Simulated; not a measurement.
Species: Fm2+. Configuration: [Rn] 5f12. Calculated with a radial shooting solver on a logarithmic mesh with Libxc functionals: Dirac Kohn-Sham, PBE, spin-unpolarised, spherical densities, finite nucleus; open shells are shared between the two j in proportion to 2j + 1; Fermi nuclear charge, rms radius 5.89 fm (estimated from 0.836 A^(1/3) + 0.57 fm).

Spin-orbit splittings of the eigenvalues, e(l+1/2) - e(l-1/2), with zeta = 2 splitting/(2l+1) and mean radii in bohr:

shell,occ.,splitting (eV),zeta (eV),<r> j=l-1/2,<r> j=l+1/2
2p,6,5846,3897,0.03950,0.05089
3p,6,1376,917.4,0.1208,0.1412
3d,10,264.4,105.8,0.1211,0.1270
4p,6,373.6,249.0,0.2760,0.3147
4d,10,66.33,26.53,0.3084,0.3195
4f,14,18.42,5.263,0.3022,0.3075
5p,6,96.66,64.44,0.5843,0.6659
5d,10,14.29,5.715,0.7282,0.7562
5f,12,1.969,0.5625,1.091,1.133
6p,6,14.71,9.806,1.399,1.676

Timing: the calculation behind this took 0.22 s of wall time on one thread (processor not recorded).
